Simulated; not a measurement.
`C[O][SnH]([Cl])[Cl]` + H₂S → `C[O][SnH]([SH])[Cl]` + HCl at 700 K and 1 bar (ligand exchange at the Sn–Cl bond).

Calculated with an electronic-structure code (gas phase, PBE0-D4/def2-TZVP geometries, no zero-point term in ΔE). CCSD(T)/CBS is the MP2 limit (def2-TZVPP, def2-QZVPP) plus CCSD(T) − MP2 in def2-TZVPP, frozen cores. This one scheme is used for every species. def2 core potentials past Kr. For Sn outer-core shells are correlated without core-valence functions, which leaves a few kJ/mol of doubt a bond. One conformer a species, not always the lowest.

```csv
species,CCSD(T)/CBS energy (Eh),H − E (kJ/mol),S (J/(mol·K))
`C[O][SnH]([Cl])[Cl]`,-1249.30688,212.1,505.0
H₂S,-398.97279,64.8,236.9
`C[O][SnH]([SH])[Cl]`,-1187.88866,240.8,532.4
HCl,-460.38127,38.4,211.8
```

H − E and S are ideal-gas, rigid-rotor, harmonic terms from PBE0-D4/def2-TZVP, for one conformer and one mirror image of each species. 1 Eh = 2625.50 kJ/mol, R = 8.31446 J/(mol·K).

Problem. By hand: ΔE, ΔH, ΔS and ΔG.

Solution. ΔE = (-1187.88866) + (-460.38127) − (-1249.30688) − (-398.97279) = 0.00974 Eh = 25.6 kJ/mol. Δ(H − E) = 240.8 + 38.4 − 212.1 − 64.8 = 2.3, so ΔH = 27.9 kJ/mol. ΔS = 532.4 + 211.8 − 505.0 − 236.9 = 2.3 J/(mol·K). ΔG = 27.9 − 700 × (2.3)/1000 = 26.3 kJ/mol.

Problem. By hand: the equilibrium constant, and the temperature at which ΔG would vanish if ΔH and ΔS stayed fixed.

Solution. log₁₀ K = −ΔG/(RT ln 10) = -2.0. ΔG = 0 at ΔH/ΔS = 12130 K, far beyond where these terms or the molecules hold.

The number of gas molecules stays the same, so ΔS is small and ΔH decides. A doubt of 5 kJ/mol in ΔE shifts log₁₀ K by 0.4 here. Other conformers and mirror images would add mixing entropy, several J/(mol·K) or more a flexible species. Modes under 60 cm⁻¹, often nearly free rotors, make the harmonic entropy too high. These are equilibria of isolated gas molecules and say nothing of rates. Largest T1 diagnostic: 0.013 (customary marks: 0.02 for closed shells, 0.045 for open ones).

Wall times of runs on species here (2 to 10 atoms): PBE0-D4/def2-TZVPP single point (4 runs), 0.2 to 4.2 s each on 2 to 4 threads; CCSD(T)/def2-QZVPP single point (2 runs), 0.95 to 8 s each on 2 threads; PBE0-D4/def2-TZVP relaxation (4 runs), 0.6 to 42 s each on 2 to 4 threads; MP2/def2-QZVPP single point (2 runs), 18 to 23 s each on 4 threads; CCSD(T)/def2-TZVPP single point (4 runs), 0.25 s to 5.2 min each on 2 to 4 threads; PBE0-D4/def2-TZVP vibrational analysis (4 runs), 1.5 s to 3.1 min each on 2 to 4 threads. The processor was Arm Neoverse V1 (where recorded). Some hosts were shared, and the program was a development build.
